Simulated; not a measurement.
Initial-state core-level shifts of the protactinium ion Pa+ when its valence configuration changes from [Rn] 5f2 7s2. All-electron calculation, Dirac Kohn-Sham, PBE, spin-unpolarised, spherical densities, point nucleus; open shells are shared between the two j in proportion to 2j + 1. Program: a radial shooting solver on a logarithmic mesh with Libxc functionals. Shifts are changes of the shell-averaged eigenvalues in eV (positive: less bound).

\begin{tabular}{lrrrr}
valence & 2s & 2p & 3p & 5s \\ \hline
5f1 6d1 7s2 & -4.611 & -4.586 & -4.960 & -4.818 \\
5f3 7s1 & +4.997 & +4.977 & +5.243 & +5.183 \\
5f1 7s2 7p1 & -7.527 & -7.499 & -7.857 & -7.672 \\
5f2 6d2 & +2.515 & +2.513 & +2.477 & +2.458 \\
5f2.5 7s1.5 & +2.688 & +2.677 & +2.822 & +2.780 \\
5f2 7s1 7p1 & -1.276 & -1.276 & -1.271 & -1.269 \\
6d1 7s2 7p1 & -12.754 & -12.695 & -13.509 & -13.063 \\
5f2 7p2 & -2.505 & -2.503 & -2.495 & -2.490 \\
5f2 6d1 7p1 & +0.072 & +0.072 & +0.056 & +0.043 \\
\end{tabular}

Time and hardware: 10 timed runs behind this needed 0.2 to 0.25 s of wall time each (median 0.22 s), on one thread (processor not recorded).
